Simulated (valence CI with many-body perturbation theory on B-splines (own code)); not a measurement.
Questions on Fl CIX

Method: configuration interaction combined with many-body perturbation theory (CI+MBPT): four valence electrons over a frozen Dirac-Fock core [He], a basis of 9 s, 9 p, 8 d, 6 f, 3 g, 1 h functions for each j, with the one-electron correlation potential Σ1 (screened to all orders), the two-electron term Σ2, the three-electron term Σ3, Breit, model QED; selected single and double excitations, second order for the rest, scaled by the run's own slope (own B-spline code, finite nucleus).

The last digits are not significant, and no measured levels were compared; by estimate large intervals hold to a few tenths of a per cent, small ones and those within an open d or f shell to about a per cent. The start configuration was taken from a lighter ion of the sequence.

Levels are named by their leading jj configuration (3d3/2^4 stands for four electrons in 3d with j = 3/2), which in mixed levels can hold well under half, so a name can repeat and another be missing.

Rates and lifetimes use the calculated energies. Strong lines usually hold to 10 to 20 %, long lifetimes can be off by a factor of two.

Q: What is the ground level?

A: (2s^2 2p1/2^2) J=0, composition 67 % 2s2 2p2 3P + 33 % 2s2 2p2 1S.

Q: Name the longest-lived excited levels whose lifetime is computed, and their main decay.

A: (2s 2p1/2^2 2p3/2) J=2 at 12947 eV lives 6.52 ps, mostly by M2 to (2s^2 2p1/2^2) J=0; (2s^2 2p1/2 2p3/2) J=2 at 12432 eV lives 2.64 ps, mostly by E2 to (2s^2 2p1/2^2) J=0.

Q: Among levels below 38175 eV, which E1 lines absorb most strongly from the ground level?

A: to (2s^2 2p1/2 3d3/2) J=1 at 0.03422 nm, f = 0.722; to (2s 2p1/2^2 2p3/2) J=1 at 0.09450 nm, f = 0.630; to (2s 2p1/2^2 3p1/2) J=1 at 0.03770 nm, f = 0.278.

Q: What is the ionisation energy?

A: 55274 eV.

Q: What are the static dipole polarisabilities of the lowest levels?

A: (2s^2 2p1/2^2) J=0 3.80e-06 bohr³, of which the core gives 1.98e-08.

Q: Where does the other parity begin?

A: At (2s 2p1/2^2 2p3/2) J=2, 12947 eV.

Q: How well does LS coupling describe the low levels?

A: Among the lowest 20 levels the leading LS term, summed over configurations, holds 68 % on average. For single configurations the figures are 67 % in LS and 100 % in jj coupling. Terms mix most in the J = 1 level at 13119 eV, where the leading one holds 33 %.

The run behind this took 15 s of wall time on one thread of Arm Neoverse V2. The host was shared, so the time is rough.
